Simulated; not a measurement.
Reactions of BClFH3Si (`B[SiH](F)Cl`).

Gas-phase electronic energies from the program, PBE0-D4/def2-TZVP geometries. CCSD(T)/CBS adds triple-zeta CCSD(T) − MP2 to the extrapolated MP2 energy (def2 sets, frozen cores). This one scheme is used for every species. No spin–orbit coupling; open shells (•) take unrestricted orbitals. For Br outer-core shells are correlated without core-valence functions, which leaves a few kJ/mol of doubt a bond. Scalar relativity is left out up to krypton. Each species was taken in one conformer, which may not be the lowest. Close contacts that the SMILES don't draw, and that count in the energies: Br···B 2.50 Å in `B[SiH](Cl)Br`.

(1) Order these by ΔE at CCSD(T)/CBS, lowest first. (An estimate is asked.)
A. `B[SiH](F)Cl` → `[BH2]`• + `F[SiH]Cl`•
B. `B[SiH](F)Cl` + `C=CCF` → `F[SiH2]Cl` + `B/C=C/CF`
C. `B[SiH](F)Cl` + `N[SiH3]` → `B[SiH](F)[SiH2]N` + HCl
D. `B[SiH](F)Cl` → `FB[SiH2]Cl`
E. `B[SiH](F)Cl` + HBr → `B[SiH](Cl)Br` + H–F

Largest T1 diagnostic: 0.013, for `F[SiH]Cl`•.

Results:

(1) B (-0.55 eV), D (+0.04 eV), E (+0.41 eV), C (+1.17 eV), A (+4.02 eV).

Wall times of runs on species here (2 to 12 atoms): PBE0-D4/def2-TZVP relaxation (13 runs), 0.65 to 52 s each; PBE0-D4/def2-TZVP vibrational analysis (11 runs), 1.2 s to 2.4 min each. They ran on 2 to 4 threads of various AMD EPYC and Arm Neoverse processors (where recorded). Some hosts were shared with other jobs. The program was a development build.
